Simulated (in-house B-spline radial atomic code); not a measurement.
Ionising Pa²⁺ with different functionals

Computed with a B-spline radial code for spherical atoms: four-component Dirac-Coulomb Hamiltonian, Fermi nucleus of rms radius 5.69952 fm, spin-restricted, spherical fractional occupations for the functionals, and exact exchange of hybrids averaged over the configuration. The ionisation energy is the difference of two self-consistent energies, [Rn] 5f2 6d1 → [Rn] 5f2, without Breit or QED terms; ε is the level of the shell that loses the electron (mean over j). The electron is taken from both j subshells in proportion to 2j + 1, so the result is a j average, not the step between ground levels.

```tsv
method	rung	ΔSCF (eV)	-ε(6d) (eV)
B3LYP	global hybrid	17.95	14.88
PBE0	global hybrid	17.81	14.97
CAM-B3LYP	range-separated hybrid	17.94	16.31
wB97X	range-separated hybrid	17.62	17.14
```

**Question.** Among the functionals, which spreads more, the ΔSCF values or the orbital energies?

**Answer.** The orbital energies: ΔSCF values span about 0.33 eV and the orbital energies 2.26 eV; here energy differences depend much less on the functional than eigenvalues do.

**Question.** How do they compare with the NIST value?

**Answer.** NIST lists 18.6 eV ± 0.4 (semi-empirical, ground level to ground level). Errors run from -0.98 to -0.65 eV. The correlated functionals all miss on the same side by more than they spread, so the cause is common to them (Breit-QED terms, spin polarisation, the choice among j levels, multiplet and fine-structure energies, or a listed next ion that isn't the cheapest removal here) and closeness doesn't rank the functionals.

Cost: 4 timed runs behind this took 3.4 to 13 s of wall time each, on one thread (processor not recorded).
